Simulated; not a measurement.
Reactions of CH₅MgN, SMILES `[CH3][Mg][NH2]`.

Computed with an electronic-structure code on PBE0-D4/def2-TZVP structures; ΔE is electronic, products minus reactants. CBS: MP2 limit from def2 TZ/QZ plus the TZ coupled-cluster correction, frozen cores. This one scheme is used for every species. DFT in def2-TZVPP. Elements past krypton have def2 core potentials. For Br, Ga, Mg, Zr outer-core shells are correlated without core-valence functions, which leaves a few kJ/mol of doubt a bond. Scalar relativity is left out up to krypton. Each species was taken in one conformer, which may not be the lowest.

| reaction | CCSD(T)/CBS(def2) (eV) |
| --- | --- |
| `[CH3][Mg][NH2]` + `CC(C)[NH][Zr]([Cl])([Cl])[Cl]` → `C[CH](C)[Mg][NH2]` + `C[NH][Zr]([Cl])([Cl])[Cl]` | ? |
| `[CH3][Mg][NH2]` + `NC(N)O` → `CNC(N)O` + `[NH2][MgH]` | ? |
| `[CH3][Mg][NH2]` + CH₃OH → `C[O][Mg][CH3]` + NH₃ | -0.70 |
| `[CH3][Mg][NH2]` + `O[SiH3]` → `[CH3][Mg][O][SiH3]` + NH₃ | -1.13 |
| `[CH3][Mg][NH2]` + HCl → `[NH2][Mg][Cl]` + CH₄ | -2.27 |
| `[CH3][Mg][NH2]` + `[NH2][GaH2]` → `[CH3][MgH]` + `[NH2][GaH][NH2]` | 0.24 |
| `[CH3][Mg][NH2]` + H–F → `[CH3][Mg][F]` + NH₃ | -1.30 |
| `[CH3][Mg][NH2]` + H₂O → `[NH2][Mg][OH]` + CH₄ | -1.38 |
| `[CH3][Mg][NH2]` + `BrC1CCCC1` → `[CH3][Mg][Br]` + `NC1CCCC1` | -1.34 |
| `[CH3][Mg][NH2]` + HBr → `[NH2][Mg][Br]` + CH₄ | ? |

Q: Fill in the missing values. (An estimate is asked.)

A: The calculation gave: `[CH3][Mg][NH2]` + `CC(C)[NH][Zr]([Cl])([Cl])[Cl]` → `C[CH](C)[Mg][NH2]` + `C[NH][Zr]([Cl])([Cl])[Cl]`: +0.64 eV; `[CH3][Mg][NH2]` + `NC(N)O` → `CNC(N)O` + `[NH2][MgH]`: +0.61 eV; `[CH3][Mg][NH2]` + HBr → `[NH2][Mg][Br]` + CH₄: -2.36 eV.

Largest T1 diagnostic: 0.015, for `C[NH][Zr]([Cl])([Cl])[Cl]`.

Wall times of runs on species here (2 to 17 atoms): PBE0-D4/def2-TZVPP single point (27 runs), 0.15 to 11 s each on 2 to 4 threads, plus one NVIDIA H100 GPU for 4 of the runs; PBE0-D4/def2-TZVP vibrational analysis (25 runs), 0.8 s to 3.8 min each on 2 to 4 threads, plus one NVIDIA H100 GPU for 3 of the runs. They ran on various AMD EPYC, Arm Neoverse and Intel Xeon processors (where recorded). Some hosts and some GPUs were shared, and the program was a development build.
